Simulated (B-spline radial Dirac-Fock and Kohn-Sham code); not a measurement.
X-ray scattering factor of Fe⁶⁺

System: iron as Fe⁶⁺ in the configuration [Ar] 3d2, inside a Watson sphere of charge -6 and radius 2.4 Å (a model of the Madelung potential; inside it an electron's potential energy is raised by 36.0 eV).

Input file task.json (cfg lists n, l and occupation; rrms is the nuclear radius in fm):

```json
{"items": [{
  "Z": 26,
  "q": 6,
  "cfg": [[1, 0, 2], [2, 0, 2], [2, 1, 6], [3, 0, 2], [3, 1, 6], [3, 2, 2]],
  "A": 56,
  "rrms": 3.7377,
  "watson": [-6, 2.4],
  "do": ["scatter"],
  "s": [0.0, 0.05, 0.1, 0.15, 0.2, 0.25, 0.3, 0.35, 0.4, 0.45, 0.5, 0.6, 0.7, 0.8, 0.9, 1.0, 1.1, 1.2, 1.4, 1.6, 1.8, 2.0, 2.5, 3.0, 3.5, 4.0, 5.0, 6.0],
  "pz": [0, 0.1, 0.2, 0.3, 0.4, 0.5, 0.6, 0.8, 1.0, 1.2, 1.4, 1.6, 1.8, 2.0, 2.5, 3.0, 4.0, 5.0, 7.0, 10.0, 15.0, 20.0, 30.0, 40.0, 60.0, 100.0],
  "hv_scatter": [1000, 2000, 5000, 8047.8, 10000, 20000, 50000, 100000]
}]}
```

Command: `python xray_run.py task.json out`

Level of theory: configuration-average Dirac-Fock orbitals; a B-spline atomic structure program. f₀ is the Fourier transform of the spherical electron density, S the Waller-Hartree incoherent function, and s = sin θ/λ. The electron scattering factor follows from the Mott-Bethe formula f_e = 0.023934 Å⁻¹·(Z − f₀)/s².

| s (Å⁻¹) | f₀ | S | f_e (Å) |
| --- | --- | --- | --- |
| 0 | 20.000 | 0.000 | – |
| 0.05 | 19.854 | 0.154 | 58.838 |
| 0.1 | 19.427 | 0.598 | 15.731 |
| 0.15 | 18.751 | 1.284 | 7.711 |
| 0.2 | 17.873 | 2.142 | 4.863 |
| 0.25 | 16.850 | 3.100 | 3.504 |
| 0.3 | 15.742 | 4.095 | 2.728 |
| 0.35 | 14.605 | 5.076 | 2.226 |
| 0.4 | 13.489 | 6.012 | 1.871 |
| 0.45 | 12.431 | 6.887 | 1.604 |
| 0.5 | 11.458 | 7.693 | 1.392 |
| 0.6 | 9.817 | 9.103 | 1.076 |
| 0.7 | 8.587 | 10.267 | 0.851 |
| 0.8 | 7.699 | 11.222 | 0.684 |
| 0.9 | 7.056 | 12.012 | 0.560 |
| 1 | 6.568 | 12.679 | 0.465 |
| 1.1 | 6.165 | 13.259 | 0.392 |
| 1.2 | 5.802 | 13.777 | 0.336 |
| 1.4 | 5.111 | 14.687 | 0.255 |
| 1.6 | 4.436 | 15.465 | 0.202 |
| 1.8 | 3.800 | 16.120 | 0.164 |
| 2 | 3.236 | 16.661 | 0.136 |
| 2.5 | 2.217 | 17.610 | 0.091 |
| 3 | 1.665 | 18.184 | 0.065 |
| 3.5 | 1.378 | 18.571 | 0.048 |
| 4 | 1.213 | 18.862 | 0.037 |
| 5 | 0.995 | 19.288 | 0.024 |
| 6 | 0.812 | 19.567 | 0.017 |

f₀ starts at the number of electrons, 20, and has fallen to half at s ≈ 0.59 Å⁻¹. The sum of ⟨r²⟩ over the electrons is 7.969 bohr². For an ion f_e diverges as s goes to zero, because of the net charge.

Values without a named source are computed, but for edge energies of neutral atoms, which are taken from tables.
